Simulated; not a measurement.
# Worked example: SiH(CH3)(NH2)2 + Mg(NH2)2 → SiH(NH2)3 + Mg(CH3)(NH2)

Species: SiH(CH3)(NH2)2, singlet; Mg(NH2)2, singlet; SiH(NH2)3, singlet; Mg(CH3)(NH2), singlet. The partners trade CH3 for NH2: Si–CH3 and Mg–NH2 bonds give way to Si–NH2 and Mg–CH3.

Shapes, held fixed at every level: PBE0-D4/def2-TZVP. Flexible molecules stand in one conformer, not always the lowest. Programs: an electronic-structure code. Electronic energies: no zero-point or thermal term.

At CCSD(T)/def2-TZVPP; 1 Eh = 2625.50 kJ/mol:

```
       species  energy (Eh)
SiH(CH3)(NH2)2  -441.322664
      Mg(NH2)2  -311.606240
     SiH(NH2)3  -457.387300
  Mg(CH3)(NH2)  -295.540771
```

Question: Work out ΔE of the reaction at this level.

Answer: 
1. Products less reactants: (-457.387300) + (-295.540771) − [(-441.322664) + (-311.606240)] = 0.000833 Eh = +2.2 kJ/mol.

Other levels give +1.3 (wB97M-V/def2-TZVPP) to +13.9 kJ/mol (CCSD(T)/def2-SVP). No measured value is set beside it here. Outer-core shells of Mg are correlated in most correlated rows, in sets that cover them unevenly. That is about zero within the method's error.

Run times: 23 timed runs behind this (inputs of 7 to 12 atoms) took 1.3 s to 1.8 min of wall time each (median 6.5 s), on 2 to 4 threads of Arm Neoverse V1 or Arm Neoverse V2 (where recorded). Some hosts were shared with other jobs. The program was a development build.
